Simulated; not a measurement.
Computed order of ionisation of aluminium. At each step one electron was removed from each of the four highest sub-shells of the ion before, moves of one valence electron (up to charge 6) and the configuration listed by NIST were tried, and the lowest configuration was kept. Code: a radial shooting solver on a logarithmic mesh with Libxc functionals. Model: Dirac Kohn-Sham, BLYP, spin-unpolarised, spherical densities, finite nucleus; Fermi nuclear charge, rms radius of each element as measured or else 0.836 A^(1/3) + 0.57 fm. Sub-shells are occupied by j as written (lower j first in brackets).

species   lowest configuration found  NIST configuration  margin to the next tried (eV)  IE (eV)  NIST IE (eV)       kind
Al       [Ne] 3s2 3p(1/2: 1, 3/2: 0)                same                          5.173    5.638         5.986       exp.
Al+                         [Ne] 3s2                same                          5.823   19.215        18.829       exp.
Al2+                        [Ne] 3s1                same                          6.588   28.706        28.448       exp.
Al3+                            [Ne]                same                         77.400   121.03        119.99       exp.
Al4+     [He] 2s2 2p(1/2: 2, 3/2: 3)                same                          0.494   157.08        153.83  semi-emp.
Al5+     [He] 2s2 2p(1/2: 2, 3/2: 2)                same                          0.543   196.06        190.49  semi-emp.
Al6+     [He] 2s2 2p(1/2: 2, 3/2: 1)                same                          0.595   237.80         241.8  semi-emp.
Al7+     [He] 2s2 2p(1/2: 2, 3/2: 0)                same                          0.652   282.82         284.6  semi-emp.
Al8+     [He] 2s2 2p(1/2: 1, 3/2: 0)                same                         28.731   329.53        330.21  semi-emp.
Al9+                        [He] 2s2                same                         25.332   399.53         398.7  semi-emp.
Al10+                       [He] 2s1                same                         1573.4   440.39        442.01     theory
Al11+                           [He]                same                         1597.3   2104.4        2086.0     theory

Reference values: NIST Atomic Spectra Database (exp. = measured, semi-emp. = semi-empirical, theory = theoretical value adopted there). Spin polarisation and multiplet splitting are left out, so open shells lie too high by an amount that depends on their filling.

Beside tabulated values, note that spin-unpolarised runs miss the spin-polarisation part of the exchange energy of open shells.

Timing: 13 timed runs behind this needed 0.02 to 5.1 s of wall time each (median 0.06 s), on one thread (processor not recorded).
